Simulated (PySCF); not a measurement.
Isomers of C4H5F3SSi.

All values: CAM-B3LYP/def2-SVPD (PySCF) at GFN2-xTB geometries, gas phase, one conformer each. Core orbitals are frozen in the response; Δα² is half the sum of the squared differences of the principal polarisabilities.

Problem. Rank by HOMO energy, highest first.
A. `[CH:1]#[C:2][Si@H:3]([F:4])[S:5][CH2:6][CH:7]([F:8])[F:9]` with C2–Si3–S5–C6 149°, Si3–S5–C6–C7 76°, S5–C6–C7–F8 56°
B. `[CH:1]#[C:2][CH2:3][S:4][SiH2:5][C:6]([F:7])([F:8])[F:9]` with C2–C3–S4–Si5 -61°, C3–S4–Si5–C6 -176°
C. `[F:1][CH2:2][C:3](=[C:4]=[S:5])[SiH2:6][CH:7]([F:8])[F:9]` with F1–C2–C3–C4 139°, C2–C3–Si6–C7 -175°, C3–Si6–C7–F8 67°
D. `[CH3:1][C:2]#[C:3][Si@@H:4]([SH:5])[C:6]([F:7])([F:8])[F:9]` with C3–Si4–S5–H 91°
E. `[F:1][C:2]([F:3])=[C:4]([F:5])[S:6][C@H:7]1[CH2:8][SiH2:9]1` with C2–C4–S6–C7 -31°, C4–S6–C7–C8 -135°
F. `FC(F)(F)C1=CSC[SiH2]1`

Solution. E (-7.84 eV), F (-8.06 eV), C (-8.21 eV), A (-8.75 eV), B (-8.91 eV), D (-9.08 eV).

Problem. Rank by HOMO–LUMO gap, lowest first.
A. `FC(F)(F)C1=CSC[SiH2]1`
B. `[F:1][CH2:2][C:3](=[C:4]=[S:5])[SiH2:6][CH:7]([F:8])[F:9]` with F1–C2–C3–C4 139°, C2–C3–Si6–C7 -175°, C3–Si6–C7–F8 67°
C. `[CH3:1][C:2]#[C:3][Si@@H:4]([SH:5])[C:6]([F:7])([F:8])[F:9]` with C3–Si4–S5–H 91°
D. `[F:1][C:2]([F:3])=[C:4]([F:5])[S:6][C@H:7]1[CH2:8][SiH2:9]1` with C2–C4–S6–C7 -31°, C4–S6–C7–C8 -135°
E. `[CH:1]#[C:2][Si@H:3]([F:4])[S:5][CH2:6][CH:7]([F:8])[F:9]` with C2–Si3–S5–C6 149°, Si3–S5–C6–C7 76°, S5–C6–C7–F8 56°

Solution. B (6.67 eV), A (8.08 eV), D (8.25 eV), E (8.74 eV), C (9.28 eV).

All values together:

```json
{"SMILES": "FCC(=C=S)[SiH2]C(F)F", "μ (D)": "2.13", "HOMO (eV)": "-8.21", "LUMO (eV)": "-1.54", "α (Å³)": "14.85", "Δα (Å³)": "8.46"}
{"SMILES": "CC#C[Si@@H](S)C(F)(F)F", "μ (D)": "3.36", "HOMO (eV)": "-9.08", "LUMO (eV)": "0.20", "α (Å³)": "14.39", "Δα (Å³)": "6.55"}
{"SMILES": "C#C[Si@H](F)SCC(F)F", "μ (D)": "1.34", "HOMO (eV)": "-8.75", "LUMO (eV)": "-0.01", "α (Å³)": "13.65", "Δα (Å³)": "7.03"}
{"SMILES": "FC(F)=C(F)S[C@H]1C[SiH2]1", "μ (D)": "3.00", "HOMO (eV)": "-7.84", "LUMO (eV)": "0.41", "α (Å³)": "14.20", "Δα (Å³)": "3.94"}
{"SMILES": "C#CCS[SiH2]C(F)(F)F", "μ (D)": "3.75", "HOMO (eV)": "-8.91", "LUMO (eV)": "0.29", "α (Å³)": "13.92", "Δα (Å³)": "4.45"}
{"SMILES": "FC(F)(F)C1=CSC[SiH2]1", "μ (D)": "3.11", "HOMO (eV)": "-8.06", "LUMO (eV)": "0.02", "α (Å³)": "13.63", "Δα (Å³)": "5.40"}
```

Conformers: `[F:1][CH2:2][C:3](=[C:4]=[S:5])[SiH2:6][CH:7]([F:8])[F:9]` with F1–C2–C3–C4 139°, C2–C3–Si6–C7 -175°, C3–Si6–C7–F8 67°; `[CH3:1][C:2]#[C:3][Si@@H:4]([SH:5])[C:6]([F:7])([F:8])[F:9]` with C3–Si4–S5–H 91°; `[CH:1]#[C:2][Si@H:3]([F:4])[S:5][CH2:6][CH:7]([F:8])[F:9]` with C2–Si3–S5–C6 149°, Si3–S5–C6–C7 76°, S5–C6–C7–F8 56°; `[F:1][C:2]([F:3])=[C:4]([F:5])[S:6][C@H:7]1[CH2:8][SiH2:9]1` with C2–C4–S6–C7 -31°, C4–S6–C7–C8 -135°; `[CH:1]#[C:2][CH2:3][S:4][SiH2:5][C:6]([F:7])([F:8])[F:9]` with C2–C3–S4–Si5 -61°, C3–S4–Si5–C6 -176°.

Cost: 6 timed runs behind this (TDDFT CAM-B3LYP/def2-SVPD; inputs of 14 atoms) took 1.9 to 2.5 min of wall time each (median 2.1 min), on one thread of Arm Neoverse N1 or Intel Xeon at 2.5 GHz. The hosts were shared, so the times are rough.
